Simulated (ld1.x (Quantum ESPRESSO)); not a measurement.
# nickel: PAW pseudisation with PBE, scalar-relativistic reference atom.

The input file (ld1.x (Quantum ESPRESSO) 7.5):

```
&input
   title='Ni', zed=28., rel=1, dft='PBE', iswitch=3,
   config='[Ar] 3d9 4s1 4p0',
   nld=3, rlderiv=5.10, eminld=-2.0, emaxld=5.0, deld=0.02
 /
 &inputp
   pseudotype=3, lpaw=.true., tm=.true., lloc=-1, rcloc=1.50,
   nlcc=.false.,
   which_augfun='BESSEL', rmatch_augfun=0.95,
   file_pseudopw='Ni.UPF', file_wfcaegen='ae.wfc', file_wfcncgen='nc.wfc', file_beta='beta', file_chi='chi', file_wfcusgen='us.wfc'
 /
6
4S  1  0   1.00   0.00  2.20  2.35  0.0
4S  1  0   0.00   0.75  2.20  2.35  0.0
4P  2  1   0.00   0.00  4.20  4.70  0.0
4P  2  1   0.00   0.80  4.20  4.70  0.0
3D  3  2   9.00   0.00  1.05  1.20  0.0
3D  3  2   0.00   0.75  1.05  1.20  0.0
 &test
   configts(1)='3d9 4s1 4p0'
 /
```

Command:

```bash
ld1.x < Ni.in > Ni.out
```

The program printed (shortened: banner, matrices, multipoles, cross overlaps and the repeated all-electron block are left out):

```
Program LD1 v.7.5
     --------------------------- All-electron run ----------------------------

     Ni
     scalar relativistic calculation

     atomic number is 28.00
     dft =PBE   lsd =0 sic =0 latt =0  beta=0.20 tr2=1.0E-14
     Exchange-correlation= PBE
                           (   1   4   3   4   0   0   0)
     mesh =1195 r(mesh) =  98.77016 a.u. xmin = -7.00 dx = 0.01250
     1 Ry =  13.60569312 eV, c = 137.03599908

     n l     nl                  e(Ry)          e(Ha)          e(eV)
     1 0     1S 1( 2.00)      -603.2211      -301.6105     -8207.2406
     2 0     2S 1( 2.00)       -71.7555       -35.8778      -976.2834
     2 1     2P 1( 6.00)       -61.6794       -30.8397      -839.1916
     3 0     3S 1( 2.00)        -7.7914        -3.8957      -106.0080
     3 1     3P 1( 6.00)        -4.8854        -2.4427       -66.4695
     3 2     3D 1( 9.00)        -0.3414        -0.1707        -4.6443
     4 0     4S 1( 1.00)        -0.3302        -0.1651        -4.4922
     4 1     4P 1( 0.00)        -0.0553        -0.0276        -0.7523

     final scf error:  4.8E-15 reached in  30 iterations

     Etot =   -3041.194656 Ry,   -1520.597328 Ha,  -41377.561211 eV

     Ekin =    3083.380159 Ry,    1541.690080 Ha,   41951.524230 eV
     Encl =   -7308.443617 Ry,   -3654.221809 Ha,  -99436.441061 eV
     Eh   =    1310.778648 Ry,     655.389324 Ha,   17834.052030 eV
     Exc  =    -126.909845 Ry,     -63.454923 Ha,   -1726.696411 eV

     normalization and overlap integrals

     s(1S/1S) =  1.000000  <r> =   0.0541  <r2> =    0.0039  r(max) =   0.0353
     s(2S/2S) =  1.000000  <r> =   0.2449  <r2> =    0.0708  r(max) =   0.2055
     s(2P/2P) =  1.000000  <r> =   0.2153  <r2> =    0.0569  r(max) =   0.1641
     s(3S/3S) =  1.000000  <r> =   0.7430  <r2> =    0.6384  r(max) =   0.6410
     s(3P/3P) =  1.000000  <r> =   0.7841  <r2> =    0.7278  r(max) =   0.6491
     s(3D/3D) =  1.000000  <r> =   1.1115  <r2> =    1.7744  r(max) =   0.6410
     s(4S/4S) =  1.000000  <r> =   3.0183  <r2> =   10.7675  r(max) =   2.3521
     s(4P/4P) =  1.000000  <r> =   5.1647  <r2> =   33.0168  r(max) =   3.6888

     ------------------------ End of All-electron run ------------------------

     --------------------- Generating PAW atomic setup --------------------

      Generating local potential from pseudized AE potential:
      Matching radius rcloc =   1.5000

      Local pseudo, rcloc= 1.519 Estimated cut-off energy=    10.81 Ry

      Computing core charge for PAW:

       r > 0.39 : true rho core
       r < 0.39 : rho core = a sin(br)/r    a=  35.84  b=   5.85

      Integrated core pseudo-charge :  10.33
      Wfc-us  4S rcutus= 2.323  Estimated cut-off energy=     8.21 Ry
      Wfc-us  4S rcutus= 2.323  Estimated cut-off energy=    10.29 Ry
      Wfc-us  4P rcutus= 4.678  Estimated cut-off energy=     3.50 Ry
      Wfc-us  4P rcutus= 4.678  Estimated cut-off energy=     7.49 Ry
      Wfc-us  3D rcutus= 1.213  Estimated cut-off energy=    78.09 Ry
      Wfc-us  3D rcutus= 1.213  Estimated cut-off energy=    86.40 Ry

     Required augmentation: BESSEL   radius:    0.950000
     Suggested rho cutoff for augmentation: 108.57 Ry

     Estimated PAW energy = -185.533576 Ryd

     ------------------- End of pseudopotential generation -------------------

     Computing logarithmic derivative in   5.07367
     Computing logarithmic derivative in   5.07367
     Computing the partial wave expansion
     R is outside the sphere for l=    0 j= 0.00
     R is outside the sphere for l=    0 j= 0.00
     R is outside the sphere for l=    1 j= 0.00
     R is outside the sphere for l=    1 j= 0.00
     R is outside the sphere for l=    2 j= 0.00
     R is outside the sphere for l=    2 j= 0.00

     ---------------------- Testing the pseudopotential ----------------------

     Ni
     scalar relativistic calculation

     atomic number is 28.00   valence charge is 10.00
     dft = SLA  PW   PBX  PBC   lsd =0 sic =0 latt =0  beta=0.20 tr2=1.0E-14
     mesh =1195 r(mesh) =  98.77016 xmin = -7.00 dx = 0.01250

     n l     nl             e AE (Ry)        e PS (Ry)    De AE-PS (Ry)
     3 2     3D   1( 9.00)       -0.34135       -0.34140        0.00005
     1 0     4S   1( 1.00)       -0.33017       -0.33020        0.00003
     2 1     4P   1( 0.00)       -0.05529       -0.05533        0.00003

     eps = 7.7E-15  iter =  7

     Etot =   -3041.194656 Ry,   -1520.597328 Ha,  -41377.561211 eV
     Etotps =  -185.533598 Ry,     -92.766799 Ha,   -2524.313196 eV

     Ekin =     150.967947 Ry,      75.483974 Ha,    2054.023559 eV
     Encl =    -287.233558 Ry,    -143.616779 Ha,   -3908.011641 eV
     Ehrt =      77.641793 Ry,      38.820896 Ha,    1056.370406 eV
     Ecxc =    -126.909780 Ry,     -63.454890 Ha,   -1726.695519 eV

     ---------------------- End of pseudopotential test ----------------------
```

The ghost test of this file was not conclusive. Its overlap operator is not positive definite in a basis up to 400 Ry (lowest eigenvalue p -0.56), so the file is unfit for use: the generalised eigenproblem breaks down once the basis is large enough, and its test numbers describe a broken file.

Generation and configuration tests took about 2.2 s on one core of a shared server CPU.

Transferability test of the new file with ld1.x, input:

```
&input
   title='Ni', zed=28., rel=1, dft='PBE', iswitch=2,
   config='[Ar] 3d9 4s1 4p0'
 /
 &test
   file_pseudo='Ni.UPF', nconf=8,
   configts(1)='3d9 4s1 4p0',
   configts(2)='3d8 4s2 4p0',
   configts(3)='3d8 4s1 4p0',
   configts(4)='3d8 4s0 4p0',
   configts(5)='3d8 4s0 4p2',
   configts(6)='3d8 4s1.5 4p0',
   configts(7)='3d7 4s0 4p0',
   configts(8)='3d7 4s2 4p0'
 /
```

```bash
ld1.x < Ni.test.in > Ni.test.out
```

Pseudopotential blocks of its output, shortened (energy terms left out; the distinct warnings before each block abridged to one line each):

```
     ---------------------- Testing the pseudopotential ----------------------

     n l     nl             e AE (Ry)        e PS (Ry)    De AE-PS (Ry)
     3 2     3D   1( 9.00)       -0.34135       -0.34140        0.00005
     1 0     4S   1( 1.00)       -0.33017       -0.33020        0.00003
     2 1     4P   1( 0.00)       -0.05529       -0.05533        0.00003

     eps = 7.7E-15  iter =  7

     Etot =   -3041.194656 Ry,   -1520.597328 Ha,  -41377.561212 eV
     Etotps =  -185.533598 Ry,     -92.766799 Ha,   -2524.313196 eV

     ---------------------- End of pseudopotential test ----------------------

          Warning: n=2, l=1 expected 0 nodes, found 1
     ---------------------- Testing the pseudopotential ----------------------

     n l     nl             e AE (Ry)        e PS (Ry)    De AE-PS (Ry)
     3 2     3D   1( 8.00)       -0.65222       -0.65829        0.00608  !
     1 0     4S   1( 2.00)       -0.41473       -0.41705        0.00232
     2 1     4P   1( 0.00)       -0.09004       -0.09004        0.00000

     eps = 4.9E-15  iter = 16

     Etot =   -3041.077413 Ry,   -1520.538706 Ha,  -41375.966038 eV
     Etotps =  -185.413860 Ry,     -92.706930 Ha,   -2522.684076 eV
     dEtot_ae =       0.117243 Ry
     dEtot_ps =       0.119738 Ry,   Delta E=      -0.002495 Ry

     ---------------------- End of pseudopotential test ----------------------

          ---------------------- Testing the pseudopotential ----------------------

     n l     nl             e AE (Ry)        e PS (Ry)    De AE-PS (Ry)
     3 2     3D   1( 8.00)       -1.31740       -1.33033        0.01293  !
     1 0     4S   1( 1.00)       -0.96899       -0.97031        0.00132
     2 1     4P   1( 0.00)       -0.55731       -0.61620        0.05889  !

     eps = 7.1E-15  iter = 14

     Etot =   -3040.392221 Ry,   -1520.196111 Ha,  -41366.643535 eV
     Etotps =  -184.726405 Ry,     -92.363203 Ha,   -2513.330783 eV
     dEtot_ae =       0.802434 Ry
     dEtot_ps =       0.807192 Ry,   Delta E=      -0.004758 Ry

     ---------------------- End of pseudopotential test ----------------------

          ---------------------- Testing the pseudopotential ----------------------

     n l     nl             e AE (Ry)        e PS (Ry)    De AE-PS (Ry)
     3 2     3D   1( 8.00)       -2.08483       -2.10221        0.01738  !
     1 0     4S   1( 0.00)       -1.59120       -1.58241       -0.00879  !
     2 1     4P   1( 0.00)       -1.10409       -1.08684       -0.01724  !

     eps = 6.3E-15  iter = 13

     Etot =   -3039.116953 Ry,   -1519.558476 Ha,  -41349.292622 eV
     Etotps =  -183.453660 Ry,     -91.726830 Ha,   -2496.014203 eV
     dEtot_ae =       2.077703 Ry
     dEtot_ps =       2.079938 Ry,   Delta E=      -0.002235 Ry

     ---------------------- End of pseudopotential test ----------------------
```

The test run then stopped with an error in new_paw_hamiltonian: “negative rho”.
